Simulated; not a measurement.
Values are calculated unless marked as measured or tabulated.
Isoelectronic series with 82 electrons, all held in the configuration [Hg] 6p2, which need not be the ground one along the series. Code: a radial shooting solver on a logarithmic mesh with Libxc functionals. Model: Dirac Kohn-Sham, PBE, spin-unpolarised, spherical densities, finite nucleus; open shells are shared between the two j in proportion to 2j + 1; Fermi nuclear charge, rms radius of each element as measured or else 0.836 A^(1/3) + 0.57 fm. Total energies (hartree) and orbital eigenvalues (eV):

ion    E (hartree)      6p3/2      6p1/2
Pb     -20922.6397    -3.1199    -4.5820
At3+   -22917.4171   -31.1719   -35.3851
Ra6+   -25030.7043   -70.9149   -78.6659
Pa9+   -27268.0201  -120.0665  -132.3163
Pu12+  -29633.1994  -177.8311  -195.7153
Bk15+  -32135.0284  -243.7989  -268.6581
Fm18+  -34778.5054  -317.7342  -351.1449
Lr21+  -37573.0768  -399.4902  -443.3102
Sg24+  -40529.3769  -488.9749  -545.3972

Time and hardware: 9 timed runs behind this needed 0.22 to 0.24 s of wall time each (median 0.23 s), on one thread (processor not recorded).
